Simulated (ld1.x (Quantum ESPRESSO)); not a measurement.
# Pu (Z = 94): one change to a TM potential, before and after

Pu (Z = 94), norm-conserving Troullier–Martins (Kleinman–Bylander form), made with ld1.x (Quantum ESPRESSO) 7.5 (PBEsol, scalar-relativistic). Core [Xe] 4f14 5d10 6s2, reference 5f6 6p6 6d0 7s0 7p0 (charge +2). Waves: 6p (bound): rc 2.20 bohr; 6d (bound, empty): rc 4.05 bohr; 5f (bound): rc 1.50 bohr; 7s (bound, empty): rc 3.10 bohr. Local part: the s channel. Core correction: a·sin(br)/r model core inside 1.00 bohr.

Change: all radii but the core radius scaled by about 0.74 (s 2.28, p 1.62, d 2.98, f 1.10 bohr).

Cutoffs: the cutoffs (Ry, on a coarse ladder) from which the occupation-weighted sum of valence levels, in a spherical-Bessel basis at the reference potential, stays within 10 and 1 mRy of its value at 400 Ry; they do not see the model core or the augmentation charge, which bear on the density cutoff. Errors are all-electron minus pseudo energies relative to the spin-unpolarised reference configuration.

What does the change do?

The potential gets harder (110 Ry and 140 Ry → 160 Ry and 180 Ry); a bound ghost appears in s, which as a rule spoils a file; of the 7 tests that both files solve, the error grows in 3 and shrinks in 1 by more than 15 % and 0.3 meV (median size 196.4 → 89.4 meV). A smaller radius makes the pseudo-wave follow the all-electron one further in, where it bends more sharply, so more plane waves are needed.

```tsv
quantity	base	changed
cutoff, loose	110 Ry	160 Ry
cutoff, tight	140 Ry	180 Ry
loose cutoff by channel (10 mRy a level)	p 21 Ry, f 100 Ry	p 25 Ry, f 140 Ry
bound ghosts	none	s (extra level of the local part)
error for 5f6 6p6 6d0 7s2 7p0, meV [ΔE -18.00 eV]	-7.4	+89
error for 5f6 6p6 6d0 7s1 7p0, meV [ΔE -11.65 eV]	-1.0	+28
error for 5f5 6p6 6d0 7s0 7p0, meV [ΔE 21.69 eV]	-418	-409
error for 5f4 6p6 6d0 7s0 7p0, meV [ΔE 57.38 eV]	-1820	-1852
error for 5f6 6p6 6d1 7s1 7p0, meV [ΔE -15.43 eV]	-11	+48
error for 5f6 6p6 6d0 7s1 7p1, meV [ΔE -14.96 eV]	-196	-74
error for 5f7 6p6 6d0 7s0 7p0, meV [ΔE -9.63 eV]	-311	-279
```

Changed file: These tests converged, but a pseudo level misses the all-electron one widely, so the file describes the atom poorly there or has found another state: 5f5 6p6 6d0 7s0 7p0: empty 7s by 5.3 eV (a node warning on the way). A true bound ghost makes a file unfit for plane-wave use even where its test errors are small: the radial tests pick states by their node count and pass the ghost by.

Of two timed runs behind this, the shorter took 2.6 s of wall time and the longer 3.7 s, on one thread (processor not recorded).
